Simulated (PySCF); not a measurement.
Isomers of C6H10FPS. Computed with PBE0-D3(BJ)/def2-SVP geometry optimisation, gas phase (PySCF 2.14.0). Energies are electronic, without zero-point or thermal terms, for one conformer each. No frequencies were run at this level. Point groups hold within 0.08 Å.

Question: Rank from lowest to highest electronic energy at this level (kcal/mol).
A. `[CH3:1][CH2:2][P@@:3]1(=[S:4])[CH:5]=[C:6]([F:7])[CH2:8][CH2:9]1` with C1–C2–P3–S4 178°, C2–P3–C5–C6 102°, C5–C6–C8–C9 11°, C6–C8–C9–P3 -14°, C2–P3–C9–C8 -96°
B. `[CH3:1][C:2]1=[C:3]([F:4])[CH2:5][P@:6]([CH3:7])(=[S:8])[CH2:9]1` with C2–C3–C5–P6 -14°, C3–C5–P6–C7 -86°, C5–P6–C9–C2 -20°, C1–C2–C9–P6 -167°

Answer: B (0.0), A (4.6).

```json
{"SMILES": "CC1=C(F)C[P@](C)(=S)C1", "E (Eh)": "-1072.97177", "E rel (kcal/mol)": "0.0", "dipole (D)": "3.80", "point group": "C1", "A, B, C (MHz)": "2143, 734.9, 678.1"}
{"SMILES": "CC[P@@]1(=S)C=C(F)CC1", "E (Eh)": "-1072.96441", "E rel (kcal/mol)": "4.6", "dipole (D)": "4.68", "point group": "C1", "A, B, C (MHz)": "1605, 886.6, 726.0"}
```

Q: How do the relative energies change in single points at PBE0/pcSseg-1 (no added dispersion term) on the same geometries?

A: 
```json
{"SMILES": "CC1=C(F)C[P@](C)(=S)C1", "PBE0-D3(BJ)/def2-SVP (kcal/mol)": "0.0", "PBE0/pcSseg-1 (kcal/mol)": "0.0", "shift": "0.0"}
{"SMILES": "CC[P@@]1(=S)C=C(F)CC1", "PBE0-D3(BJ)/def2-SVP (kcal/mol)": "4.6", "PBE0/pcSseg-1 (kcal/mol)": "4.8", "shift": "+0.2"}
```

Each column counts from its own lowest isomer. The order is unchanged; the largest shift is 0.2 kcal/mol.

Q: As an exercise, what shares would exp(−E/RT) give at 2000 K from these electronic energies alone (no entropy, no degeneracies)?

A: RT = 3.974 kcal/mol: CC1=C(F)C[P@](C)(=S)C1 76.2 %, CC[P@@]1(=S)C=C(F)CC1 23.8 %.

Wall times with 19 atoms in the input: PBE0/pcSseg-1 NMR shielding (2 runs), 44 to 52 s each; PBE0-D3(BJ)/def2-SVP geometry optimisation (2 runs), 1.7 to 2.9 min each. They ran on one thread of Arm Neoverse V1 or Arm Neoverse V2. The times give a sense of scale, and aren't a controlled comparison. The hosts were shared, so the times are rough.
